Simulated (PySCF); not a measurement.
A series of related compounds: `InChI=1S/C3H7GeN3/c1-3-2-7(4)6-5-3/h2H,1,4H3`; SMILES c1(C=O)c[n]([GeH3])nn1, C$_{3}$H$_{5}$GeN$_{3}$O; `InChI=1S/C2H7GeN3Si/c3-6-1-2(7)4-5-6/h1H,3,7H3`.

[PySCF: B3LYP/pcSseg-1 with gauge-including orbitals; PBE0-D3(BJ)/def2-SVP structure; no relativistic terms; one averaged value for each set of equivalent atoms; one conformer; no solvent model]

Shifts are taken against calculated references (same method and geometry level): $^{73}$Ge against GeMe4.

Question: How does the $^{73}$Ge shift change along the series?

Answer: 
```json
{"compound": "Cc1c[n]([GeH3])nn1", "change": "base", "δ (ppm)": "-163", "HOMO–LUMO gap (eV)": "6.61"}
{"compound": "O=Cc1c[n]([GeH3])nn1", "change": "CH3 replaced by CHO", "δ (ppm)": "-155", "HOMO–LUMO gap (eV)": "5.52"}
{"compound": "[SiH3]c1c[n]([GeH3])nn1", "change": "CH3 replaced by SiH3", "δ (ppm)": "-165", "HOMO–LUMO gap (eV)": "6.85"}
```

Relativistic effects, spin–orbit coupling among them, are left out; they matter for Ge and for the light atoms bonded to it.

Timing: 3 timed runs behind this (B3LYP/pcSseg-1 NMR shielding; inputs of 13 to 14 atoms) needed 25 to 31 s of wall time each, on one thread of Arm Neoverse V1. The hosts were shared, so the times are rough.
